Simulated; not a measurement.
Worked example: Cd(CH3)Br + C4H10S → Cd(CH3)(SH) + C4H9Br

Species: Cd(CH3)Br, singlet; C4H10S (1-butanethiol) `CCCCS`, singlet; Cd(CH3)(SH), singlet; C4H9Br `CCCCBr`, singlet. The partners trade Br for SH: Cd–Br and C–SH bonds give way to Cd–SH and C–Br.

Shapes, held fixed at every level: PBE0-D4/def2-TZVP. Flexible molecules stand in one conformer, not always the lowest. Programs: an electronic-structure code. Electronic energies: no zero-point or thermal term.

At CCSD(T)/def2-TZVPP; 1 Eh = 2625.50 kJ/mol:

```
    species   energy (Eh)
  Cd(CH3)Br  -2780.158923
     C4H10S   -555.887817
Cd(CH3)(SH)   -605.758548
     C4H9Br  -2730.266627
```

Task: Work out ΔE of the reaction at this level.

Result: 
1. Products less reactants: (-605.758548) + (-2730.266627) − [(-2780.158923) + (-555.887817)] = 0.021565 Eh = +56.6 kJ/mol.

Other levels give +52.7 (SPW92/def2-TZVPP) to +72.1 kJ/mol (MP2/def2-SVP). No measured value is set beside it here. For atoms past krypton def2 sets carry core potentials with scalar relativity. Relativity is left out for Br unless named. Correlated rows may include outer-core shells of Br, Cd, which these sets cover unevenly.

Time and hardware: 27 timed runs behind this (inputs of 6 to 15 atoms) took 0.55 s to 18 min of wall time each (median 7 s), on 2 to 4 threads of AMD EPYC 7R13 or Arm Neoverse V1 (where recorded), plus one NVIDIA H100 GPU for 7 of the runs. Some hosts and some GPUs were shared with other jobs. The program was a development build.
